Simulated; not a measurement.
The numbers below are computed, except where a source is named.
Md V, 97 electrons, occupied as [Hg] 5f11 6p5 6d1 (not the ground configuration). Level of theory: scalar-relativistic Kohn-Sham, XLYP, spin-polarised, spherical densities, point nucleus; open shells are filled with parallel spins first (spin-orbit coupling, left out, can overturn this in heavy ions) (a radial shooting solver on a logarithmic mesh with Libxc functionals).

Normalised radial functions P(r) = r R(r), r in bohr:

| r | 6s down | 5f up | 6d down |
|---|---|---|---|
| 0.00107 | 0.1007 | 0.0000 | 0.0000 |
| 0.001255 | 0.1093 | 0.0000 | 0.0000 |
| 0.001461 | 0.1177 | 0.0000 | 0.0000 |
| 0.001701 | 0.1259 | 0.0000 | 0.0001 |
| 0.001981 | 0.1340 | 0.0000 | 0.0001 |
| 0.002324 | 0.1418 | 0.0000 | 0.0001 |
| 0.002706 | 0.1482 | 0.0000 | 0.0002 |
| 0.00315 | 0.1532 | 0.0000 | 0.0003 |
| 0.003697 | 0.1562 | 0.0000 | 0.0004 |
| 0.004304 | 0.1562 | 0.0000 | 0.0006 |
| 0.00501 | 0.1525 | 0.0000 | 0.0010 |
| 0.005832 | 0.1443 | 0.0000 | 0.0014 |
| 0.006844 | 0.1298 | 0.0001 | 0.0021 |
| 0.007968 | 0.1094 | 0.0001 | 0.0031 |
| 0.009276 | 0.0819 | 0.0002 | 0.0045 |
| 0.0108 | 0.0471 | 0.0003 | 0.0066 |
| 0.01267 | 0.0028 | 0.0006 | 0.0097 |
| 0.01475 | -0.0453 | 0.0010 | 0.0139 |
| 0.01717 | -0.0965 | 0.0018 | 0.0197 |
| 0.01999 | -0.1469 | 0.0030 | 0.0276 |
| 0.02346 | -0.1926 | 0.0051 | 0.0387 |
| 0.02731 | -0.2215 | 0.0084 | 0.0525 |
| 0.0318 | -0.2279 | 0.0137 | 0.0697 |
| 0.03732 | -0.2023 | 0.0225 | 0.0914 |
| 0.04344 | -0.1424 | 0.0356 | 0.1147 |
| 0.05057 | -0.0492 | 0.0550 | 0.1386 |
| 0.05888 | 0.0676 | 0.0832 | 0.1600 |
| 0.06909 | 0.1939 | 0.1250 | 0.1746 |
| 0.08043 | 0.2867 | 0.1786 | 0.1744 |
| 0.09364 | 0.3197 | 0.2465 | 0.1544 |
| 0.109 | 0.2676 | 0.3271 | 0.1097 |
| 0.1279 | 0.1157 | 0.4194 | 0.0357 |
| 0.1489 | -0.0922 | 0.5026 | -0.0531 |
| 0.1734 | -0.3002 | 0.5645 | -0.1445 |
| 0.2035 | -0.4313 | 0.5843 | -0.2187 |
| 0.2369 | -0.4015 | 0.5386 | -0.2428 |
| 0.2757 | -0.2016 | 0.4150 | -0.2033 |
| 0.321 | 0.1159 | 0.2114 | -0.0981 |
| 0.3767 | 0.4492 | -0.0734 | 0.0624 |
| 0.4385 | 0.6215 | -0.3779 | 0.2214 |
| 0.5105 | 0.5554 | -0.6714 | 0.3373 |
| 0.5943 | 0.2459 | -0.9083 | 0.3678 |
| 0.6974 | -0.2393 | -1.0585 | 0.2862 |
| 0.8119 | -0.6957 | -1.0942 | 0.1116 |
| 0.9452 | -1.0110 | -1.0363 | -0.1212 |
| 1.1 | -1.1185 | -0.9103 | -0.3654 |
| 1.291 | -1.0220 | -0.7372 | -0.5862 |
| 1.503 | -0.8034 | -0.5633 | -0.7274 |
| 1.75 | -0.5483 | -0.4015 | -0.7855 |
| 2.054 | -0.3143 | -0.2591 | -0.7576 |
| 2.391 | -0.1587 | -0.1565 | -0.6627 |
| 2.783 | -0.0679 | -0.0856 | -0.5262 |
| 3.24 | -0.0241 | -0.0416 | -0.3739 |
| 3.803 | -0.0064 | -0.0167 | -0.2240 |
| 4.427 | -0.0014 | -0.0059 | -0.1171 |
| 5.153 | -0.0002 | -0.0017 | -0.0516 |
| 5.999 | 0.0000 | -0.0004 | -0.0187 |
| 7.04 | 0.0000 | -0.0001 | -0.0050 |
| 8.196 | 0.0000 | 0.0000 | -0.0011 |

6s down: eigenvalue -108.99 eV, 5 radial nodes at r = 0.0128, 0.0541, 0.140, 0.305, 0.647 bohr, <r> = 1.19 bohr, 90 % of the charge inside 1.69 bohr. 5f up: eigenvalue -56.286 eV, 1 radial node at r = 0.362 bohr, <r> = 0.991 bohr, 90 % of the charge inside 1.54 bohr. 6d down (empty): eigenvalue -35.998 eV, 3 radial nodes at r = 0.136, 0.355, 0.876 bohr, <r> = 2.10 bohr, 90 % of the charge inside 3.08 bohr.

Run time: the calculation behind this took 0.44 s on one thread of AMD EPYC 7R43. The host was shared with other jobs.
